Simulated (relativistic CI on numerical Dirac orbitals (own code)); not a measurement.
## Energy levels of Ds75+

Computed by Dirac-Coulomb-Breit CI, KLI orbitals optimised for each configuration, model QED (radiative potential, 1s self-energy scaled to tabulated hydrogen-like ionisation energies), unscaled Slater integrals (own radial code, finite nucleus).

Configuration list (outside the closed core [Ar] 3d10): 4s²4p⁵, 4s²4p⁴4d, 4s4p⁶, 4s²4p⁴4f, 4s4p⁵4d, 4s4p⁵4f, 4s²4p³4d4f, 4s4p⁴4d², 4p⁶4d, 4p⁶4f, 4p⁵4d², 4p⁴4d³, 4p⁴4d²4f. Double excitations out of closed p, d and f shells are left out; levels of such configurations are missing from the list, as are those of other unlisted configurations, and high levels can miss mixing partners.

The lowest level is 4s²4p⁵ ²P°3/2, with 100 % of that term; Hund's rules for 4s²4p⁵ give ²P° with J = 3/2, in agreement.

| No. | Configuration | Term | J | E (10³ cm⁻¹) | % | Landé g | jj configuration (%) |
| --- | --- | --- | --- | --- | --- | --- | --- |
| 1 | 4s²4p⁵ | ²P° | 3/2 | 0.0 | 100 | 1.320 | 4p3/2^3 (100) |
| 2 | 4p⁴(3P)4d | ⁴D | 3/2 | 2281.4 | 33 | 1.180 | 4p3/2^2 4d3/2 (100) |
| 3 | 4p⁴(3P)4d | ⁴D | 5/2 | 2334.0 | 33 | 1.146 | 4p3/2^2 4d3/2 (99) |
| 4 | 4p⁴(3P)4d | ⁴P | 1/2 | 2337.2 | 52 | 1.781 | 4p3/2^2 4d3/2 (99) |
| 5 | 4p⁴(3P)4d | ²F | 7/2 | 2348.4 | 38 | 1.095 | 4p3/2^2 4d3/2 (100) |
| 6 | 4p⁴(1S)4d | ²D | 3/2 | 2482.6 | 67 | 0.817 | 4p3/2^2 4d3/2 (99) |
| 7 | 4p⁴(1D)4d | ²F | 7/2 | 3520.2 | 49 | 1.242 | 4p3/2^2 4d5/2 (100) |
| 8 | 4p⁴(3P)4d | ⁴F | 9/2 | 3534.7 | 67 | 1.247 | 4p3/2^2 4d5/2 (100) |
| 9 | 4p⁴(3P)4d | ²P | 1/2 | 3603.2 | 63 | 1.096 | 4p3/2^2 4d5/2 (99) |
| 10 | 4p⁴(1S)4d | ²D | 5/2 | 3723.5 | 56 | 1.202 | 4p3/2^2 4d5/2 (100) |
| 11 | 4p⁴(3P)4d | ²P | 3/2 | 3809.9 | 44 | 1.205 | 4p3/2^2 4d5/2 (99) |
| 12 | 4p⁴(3P)4d | ²D | 5/2 | 3861.7 | 64 | 1.196 | 4p3/2^2 4d5/2 (99) |
| 13 | 4p⁴(1D)4f | ²F° | 5/2 | 6260.5 | 44 | 0.986 | 4p3/2^2 4f5/2 (100) |
| 14 | 4p⁴(3P)4f | ⁴D° | 3/2 | 6289.4 | 40 | 0.884 | 4p3/2^2 4f5/2 (100) |
| 15 | 4p⁴(3P)4f | ⁴D° | 1/2 | 6304.0 | 65 | 0.223 | 4p3/2^2 4f5/2 (97) |
| 16 | 4p⁴(3P)4f | ⁴F° | 7/2 | 6311.8 | 32 | 1.067 | 4p3/2^2 4f5/2 (97) |
| 17 | 4p⁴(3P)4f | ²G° | 9/2 | 6321.0 | 39 | 1.059 | 4p3/2^2 4f5/2 (100) |
| 18 | 4p⁴(1S)4f | ²F° | 5/2 | 6462.0 | 61 | 0.884 | 4p3/2^2 4f5/2 (98) |
| 19 | 4p⁴(1D)4f | ²G° | 9/2 | 6676.6 | 49 | 1.188 | 4p3/2^2 4f7/2 (100) |
| 20 | 4p⁴(3P)4f | ⁴G° | 11/2 | 6687.7 | 67 | 1.200 | 4p3/2^2 4f7/2 (100) |
| 21 | 4p⁴(3P)4f | ²D° | 3/2 | 6737.2 | 52 | 1.003 | 4p3/2^2 4f7/2 (100) |
| 22 | 4p⁴(3P)4f | ²F° | 7/2 | 6765.6 | 62 | 1.138 | 4p3/2^2 4f7/2 (98) |
| 23 | 4s²4p⁵ | ²P° | 1/2 | 6788.1 | 97 | 0.632 | 4p1/2 4p3/2^4 (97) |
| 24 | 4p⁴(1D)4f | ²D° | 5/2 | 6800.7 | 48 | 1.100 | 4p3/2^2 4f7/2 (98) |
| 25 | 4p⁴(1S)4f | ²F° | 7/2 | 6868.4 | 61 | 1.138 | 4p3/2^2 4f7/2 (100) |
| 26 | 4s²4p³4d4f | ²H | 9/2 | 8523.5 | 28 | 0.899 | 4p3/2 4d3/2 4f5/2 (100) |
| 27 | 4s4p⁶ | ²S | 1/2 | 8530.1 | 84 | 1.914 | 4s (84) |
| 28 | 4p³(2P°)4d<3D°>4f | ⁴H | 7/2 | 8546.6 | 34 | 0.853 | 4p3/2 4d3/2 4f5/2 (99) |
| 29 | 4p³(2P°)4d<3P°>4f | ⁴G | 5/2 | 8614.7 | 51 | 0.609 | 4p3/2 4d3/2 4f5/2 (99) |
| 30 | 4p³(2P°)4d<3D°>4f | ⁴D | 1/2 | 8621.1 | 41 | 0.431 | 4p3/2 4d3/2 4f5/2 (95) |
| 31 | 4s²4p³4d4f | ²D | 3/2 | 8626.3 | 25 | 0.936 | 4p3/2 4d3/2 4f5/2 (99) |
| 32 | 4p³(2P°)4d<1F°>4f | ²I | 11/2 | 8629.1 | 27 | 0.976 | 4p3/2 4d3/2 4f5/2 (98) |
| 33 | 4s²4p³4d4f | ²F | 5/2 | 8629.5 | 24 | 1.001 | 4p3/2 4d3/2 4f5/2 (99) |
| 34 | 4p³(2P°)4d<1F°>4f | ²G | 7/2 | 8662.4 | 24 | 1.014 | 4p3/2 4d3/2 4f5/2 (98) |
| 35 | 4p³(2P°)4d<3F°>4f | ⁴G | 5/2 | 8723.7 | 30 | 0.864 | 4p3/2 4d3/2 4f5/2 (98) |
| 36 | 4s²4p³4d4f | ²G | 7/2 | 8732.8 | 24 | 0.946 | 4p3/2 4d3/2 4f5/2 (97) |
| 37 | 4p³(2P°)4d<3D°>4f | ⁴F | 3/2 | 8744.8 | 41 | 0.624 | 4p3/2 4d3/2 4f5/2 (97) |
| 38 | 4p³(2P°)4d<1F°>4f | ²H | 9/2 | 8770.1 | 26 | 1.007 | 4p3/2 4d3/2 4f5/2 (98) |
| 39 | 4p³(2P°)4d<1F°>4f | ²D | 3/2 | 8822.5 | 24 | 1.077 | 4p3/2 4d3/2 4f5/2 (98) |
| 40 | 4p³(2P°)4d<3P°>4f | ²D | 5/2 | 8851.9 | 23 | 1.162 | 4p3/2 4d3/2 4f5/2 (96) |
| 41 | 4p³(2P°)4d<3F°>4f | ⁴P | 1/2 | 8865.2 | 32 | 1.635 | 4p3/2 4d3/2 4f5/2 (97) |
| 42 | 4p⁴(3P)4d | ⁴D | 1/2 | 8990.0 | 78 | 0.203 | 4p1/2 4p3/2^3 4d3/2 (96) |
| 43 | 4p³(2P°)4d<1D°>4f | ²H | 11/2 | 9033.4 | 25 | 1.134 | 4p3/2 4d3/2 4f7/2 (99) |
| 44 | 4p³(2P°)4d<1D°>4f | ²G | 9/2 | 9052.8 | 23 | 1.130 | 4p3/2 4d3/2 4f7/2 (98) |
| 45 | 4p³(2P°)4d<3D°>4f | ²G | 7/2 | 9056.1 | 22 | 1.062 | 4p3/2 4d3/2 4f7/2 (98) |

Energies count from the lowest computed level; ° marks odd parity. Percentages are summed over parent terms; the parents shown are those of the largest component, closed shells are left out there, and <> holds an intermediate term. Filled j subshells are mostly left out of the jj labels.

The mean weight of the leading LS term, summed over parents, in these 45 levels is 46 %, and that of the leading jj configuration (from the same eigenvectors) 98 %, so jj coupling describes them better and the LS labels are nominal.

At this charge energies of transitions that change n are usually good to better than 1 %, and those within a shell (Δn = 0) to a few per cent.

LS names give the leading component of a level, which can be under half, so a name can repeat, a term be missing and a line seem to break the LS rules.

Time and hardware: the calculation behind this took 2.3 s of wall time on one thread of Arm Neoverse N1. The host was shared with other jobs, which can slow a run.
